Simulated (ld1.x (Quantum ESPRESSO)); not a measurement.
## Am (Z = 95): RRKJ pseudisation with LDA (PZ), scalar-relativistic reference atom.

americium, norm-conserving RRKJ (Kleinman–Bylander form), made with ld1.x (Quantum ESPRESSO) 7.5 (LDA (PZ), scalar-relativistic). Core [Xe] 4f14 5d10, reference 5f7 6s2 6p6 6d0 7s2 7p0. Waves: 6s (bound): rc 1.55 bohr; 6p (bound): rc 2.35 bohr; 5f (bound): rc 1.30 bohr; 6d (bound, empty): rc 3.05 bohr. Local part: the d channel. Core correction: a·sin(br)/r model core inside 0.60 bohr. rho0 = 0.01.

Occupied shells without a wave of their own: 7s. They enter only through the test configuration that unscreens the potential, and ld1.x also counts them in the model core charge.

All-electron outer shells of the reference configuration (LDA (PZ), scalar-relativistic, ld1.x):

```csv
shell,level (eV),outermost node (bohr),outermost maximum (bohr)
5p,-232.75,0.39,0.67
5d,-111.20,0.41,0.75
6s,-51.07,0.73,1.26
6p,-23.03,0.83,1.52
7s,-4.07,1.66,3.39
5f,-2.68,0.41,0.96
6d,-1.35,1.01,2.45
7p,-1.00,2.15,5.12
```

Results:

| Property | Result |
| --- | --- |
| Cutoffs needed | 110 Ry and 120 Ry (the cutoffs (Ry, on a coarse ladder) from which the occupation-weighted sum of valence levels, in a spherical-Bessel basis at the reference potential, stays within 10 and 1 mRy of its value at 400 Ry) |
| Ghost test | no extra level below or beside the all-electron valence levels (s, p, f, d tested) (spherical-Bessel basis up to 400 Ry, 20 bohr box) |
| Configuration tests | no test is counted, since the test run did not reproduce the reference configuration |

The potential misses its own reference levels by up to 1.0 eV, so it is not fit for use. ld1.x takes every shell without a wave as core, so the model core holds the 7s electrons as well and exchange and correlation see them twice. This cancels in the reference configuration, but the file is broken for other ones, and its errors say nothing about a proper core correction.

Generation and tests took about 5.6 s on one core of a shared server CPU.
